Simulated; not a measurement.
The numbers below are computed, except where a source is named.
Species: Pu3+. Configuration: [Xe] 4f14 5d10 5f5 6s1 6p6 6f1 (not the ground configuration).

Code: a radial shooting solver on a logarithmic mesh with Libxc functionals. Model: Dirac Kohn-Sham, BP86, spin-unpolarised, spherical densities, finite nucleus; open shells fill j = l - 1/2 first; Fermi nuclear charge, rms radius 5.8948 fm.

Energy parts (eV):
part                       energy
total                  -807327.16
kinetic                 998780.86
electron-nucleus      -2089735.69
Hartree                 297227.63
exchange-correlation    -13599.96

Orbitals (lengths in bohr, moments of r in powers of bohr):
| orbital | occ. | eigenvalue (eV) | <r> | <r^4> |
|---|---|---|---|---|
| 1s1/2 | 2 | -121917.3 | 0.01323 | 1.750e-07 |
| 2s1/2 | 2 | -22985.69 | 0.05470 | 0.00002347 |
| 2p1/2 | 2 | -22210.17 | 0.04412 | 0.00001330 |
| 2p3/2 | 4 | -17947.97 | 0.05463 | 0.00002605 |
| 3s1/2 | 2 | -5868.199 | 0.1425 | 0.0008335 |
| 3p1/2 | 2 | -5508.681 | 0.1336 | 0.0007025 |
| 3p3/2 | 4 | -4521.161 | 0.1525 | 0.001146 |
| 3d3/2 | 4 | -3945.452 | 0.1313 | 0.0007211 |
| 3d5/2 | 6 | -3747.461 | 0.1369 | 0.0008284 |
| 4s1/2 | 2 | -1539.102 | 0.3092 | 0.01673 |
| 4p1/2 | 2 | -1374.747 | 0.3069 | 0.01691 |
| 4p3/2 | 4 | -1114.502 | 0.3439 | 0.02629 |
| 4d3/2 | 4 | -851.2685 | 0.3398 | 0.02725 |
| 4d5/2 | 6 | -803.7172 | 0.3507 | 0.03074 |
| 4f5/2 | 6 | -457.4991 | 0.3379 | 0.03157 |
| 4f7/2 | 8 | -444.8755 | 0.3433 | 0.03346 |
| 5s1/2 | 2 | -370.8814 | 0.6401 | 0.2939 |
| 5p1/2 | 2 | -305.7936 | 0.6638 | 0.3488 |
| 5p3/2 | 4 | -242.5363 | 0.7428 | 0.5471 |
| 5d3/2 | 4 | -146.6413 | 0.8257 | 0.9005 |
| 5d5/2 | 6 | -137.1920 | 0.8532 | 1.028 |
| 6s1/2 | 1 | -82.1367 | 1.388 | 6.521 |
| 6p1/2 | 2 | -62.5295 | 1.529 | 9.856 |
| 6p3/2 | 4 | -51.3073 | 1.732 | 16.19 |
| 5f5/2 | 5 | -36.1863 | 1.236 | 6.296 |
| 5f7/2 | 0 | -34.9883 | 1.264 | 6.903 |
| 6f5/2 | 1 | -11.5295 | 4.543 | 774.4 |
| 6f7/2 | 0 | -11.4521 | 4.584 | 799.8 |

The highest occupied level is 6f5/2 at -11.530 eV. The configuration is held as typed, so some empty levels lie below it. The electron density at the nucleus is 7.246e+06 e/bohr^3. The density falls to 0.001 e/bohr^3 at r = 4.63 bohr.

Time and hardware: the calculation behind this took 0.28 s on one thread (processor not recorded).
